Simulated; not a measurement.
Reactions of C$_{8}$H$_{14}$, SMILES `CC#CCCCCC`.

Program: an electronic-structure code. Geometries: PBE0-D4/def2-TZVP. ΔE: electronic, gas phase. CCSD(T)/CBS is the MP2 limit (def2-TZVPP, def2-QZVPP) plus CCSD(T) − MP2 in def2-TZVPP, frozen cores. This one scheme is used for every species. For V outer-core shells are correlated without core-valence functions, which leaves a few kJ/mol of doubt a bond. Scalar relativity is left out up to krypton. One conformer a species, not always the lowest.

Q: Order these by ΔE at CCSD(T)/CBS, lowest first. (Estimate.)
A. `CC#CCCCCC` + H–F → `CC#CCF` + `CCCC`
B. `CC#CCCCCC` + `C[CH2][Al]([OH])[OH]` → `C[CH2][Al]([OH])[O]C` + `C#CCCCCC`
C. `CC#CCCCCC` + `C[SiH3]` → `CC#C[SiH2]C` + `CCCCC`
D. `CC#CCCCCC` + `[NH]=[V]([F])([F])[F]` → `C[N]=[V]([F])([F])[F]` + `C#CCCCCC`

A: C (-62.8 kJ/mol), D (+4.9 kJ/mol), A (+62.4 kJ/mol), B (+81.7 kJ/mol).

Largest T1 diagnostic: 0.029, for `[NH]=[V]([F])([F])[F]`, so its coupled-cluster energy is less sure.

Wall times of runs on species here: PBE0-D4/def2-TZVP vibrational analysis (8 runs), 1.2 s to 4.5 min each. They ran on 2 to 8 threads of various AMD EPYC and Arm Neoverse processors (where recorded), plus one NVIDIA H100 GPU for one of the runs. Some shared hosts and GPUs; development build.
